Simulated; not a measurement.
Consider the substitution at a C–N bond: `N=C(N)F` + `O[SiH3]` → `N=C(F)O[SiH3]` + NH₃.

Isolated molecules relaxed with PBE0-D4/def2-TZVP; ΔE leaves out vibrations. CCSD(T)/CBS is the MP2 limit (def2-TZVPP, def2-QZVPP) plus CCSD(T) − MP2 in def2-TZVPP, frozen cores. This one scheme is used for every species. DFT in def2-TZVPP. B3LYP here is the variant with VWN-RPA as its local correlation; programs differ in this. HSE06 is defined as in plane-wave codes. Each species was taken in one conformer, which may not be the lowest.

| level | ΔE (kJ/mol) | difference from CCSD(T)/CBS |
| --- | --- | --- |
| LDA (SPW92) | 38.1 | 6.4 |
| PBE-D4 | 35.2 | 3.5 |
| revPBE-D4 | 33.9 | 2.2 |
| BLYP-D4 | 33.8 | 2.1 |
| r2SCAN-D4 | 35.2 | 3.5 |
| B97M-V | 32.7 | 1.0 |
| PBE0-D4 | 35.5 | 3.8 |
| B3LYP-D4 | 34.6 | 2.9 |
| r2SCANh-D4 | 35.4 | 3.7 |
| r2SCAN0-D4 | 35.6 | 3.9 |
| HSE06-D4 | 35.6 | 3.9 |
| BHLYP-D4 | 34.0 | 2.3 |
| CAM-B3LYP-D4 | 35.6 | 3.9 |
| ωB97X-V | 33.4 | 1.7 |
| ωB97M-V | 33.5 | 1.8 |
| B2PLYP | 36.6 | 4.9 |
| PBE-QIDH | 35.8 | 4.1 |
| PBE | 38.1 | 6.4 |
| revPBE | 38.5 | 6.8 |
| PBE0 | 38.1 | 6.4 |
| r2SCANh | 36.3 | 4.6 |
| BHLYP | 38.1 | 6.4 |
| CAM-B3LYP | 38.4 | 6.7 |
| LC-ωPBE | 38.5 | 6.8 |
| RPA@PBE/def2-TZVPP | 28.6 | -3.1 |
| HF/def2-SVP | 37.3 | 5.6 |
| MP2/def2-SVP | 36.3 | 4.6 |
| CCSD/def2-SVP | 33.1 | 1.4 |
| CCSD(T)/def2-SVP | 31.3 | -0.4 |
| HF/def2-TZVPP | 35.0 | 3.3 |
| MP2/def2-TZVPP | 34.5 | 2.8 |
| SCS-MP2/def2-TZVPP | 33.6 | 1.9 |
| CCSD/def2-TZVPP | 31.4 | -0.3 |
| CCSD(T)/def2-TZVPP | 30.0 | -1.7 |
| HF/def2-QZVPP | 34.0 | 2.3 |
| MP2/def2-QZVPP | 35.1 | 3.4 |
| SCS-MP2/def2-QZVPP | 34.4 | 2.7 |
| HF/CBS(def2) | 33.9 | 2.2 |
| MP2/CBS(def2) | 36.1 | 4.4 |
| CCSD/CBS(def2) | 33.1 | 1.4 |
| CCSD(T)/CBS | 31.7 | 0 |

Largest T1 diagnostic among the species: 0.013.

Leaving LDA and LC-ωPBE aside and taking each functional with its dispersion term where it has one, the values spread over 3.9 kJ/mol, from B97M-V to B2PLYP. The D4 term adds −4.6 kJ/mol with B3LYP and −2.6 kJ/mol with PBE0; it sums over pairs of atoms, weighted by their polarisabilities, and B3LYP, whose exchange is more repulsive, gets the larger term.

CCSD(T)/CBS has its own doubt, a few kJ/mol and more with outer-core shells, so smaller differences from it don't rank the levels.

Wall times of runs on species here (4 to 9 atoms): revPBE-D4/def2-TZVPP single point (4 runs), 0.56 to 6 s each; PBE-D4/def2-TZVPP single point (4 runs), 1.1 to 6 s each; B3LYP-D4/def2-TZVPP single point (4 runs), 0.83 to 9.5 s each; r2SCAN0-D4/def2-TZVPP single point (4 runs), 0.86 to 7.5 s each; CCSD(T)/def2-QZVPP single point, 10 s; PBE0-D4/def2-TZVP vibrational analysis (4 runs), 7.5 s to 3.4 min each. They ran on 2 threads of various AMD EPYC, Arm Neoverse and Intel Xeon processors (where recorded). Some hosts were shared, so the times are rough. The program was a development build.
